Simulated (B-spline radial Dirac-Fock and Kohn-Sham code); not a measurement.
**Electron momentum distribution of Cf⁷⁹⁺: Compton profiles**

System: Cf⁷⁹⁺, [Ar] 3d1.

Model: the impulse approximation on relativistic Hartree-Fock (Dirac-Fock) wave functions, averaged over the configuration. Program: a B-spline atomic structure program. pz is in atomic units of momentum; subshell profiles are per electron, for a selection of subshells; open shells are spread over both j values by their weights.

```
 pz   J total   J 3s1/2   J 3p1/2   J 3p3/2   J 3d5/2
  5    0.4115    0.0363    0.0282    0.0311    0.0212
  7    0.3809    0.0274    0.0270    0.0293    0.0211
 10    0.3223    0.0155    0.0235    0.0239    0.0205
 15    0.2218   0.00569    0.0144    0.0124    0.0176
 20    0.1515   0.00427   0.00656   0.00468    0.0127
 30   0.08585   0.00314   0.00140   0.00169   0.00443
 40   0.05292   0.00109   0.00119   0.00151   0.00126
 60   0.02108  0.000150  0.000696  0.000531  0.000109
100  0.005495  0.000106  0.000118  4.52e-05  2.32e-06
```

Question: What is the peak value J(0), and which subshell contributes most to it?

Answer: J(0) = 0.4441. The 3p3/2 subshell gives the largest part, 29 %.

Mean momentum ⟨p⟩ by subshell (a.u.): 1s1/2 127, 2s1/2 45.3, 2p1/2 58.2, 2p3/2 45.0, 3s1/2 23.7, 3p1/2 27.9, 3p3/2 24.1, 3d3/2 28.6, 3d5/2 27.5.

Values without a named source are computed, but for edge energies of neutral atoms, which are taken from tables.
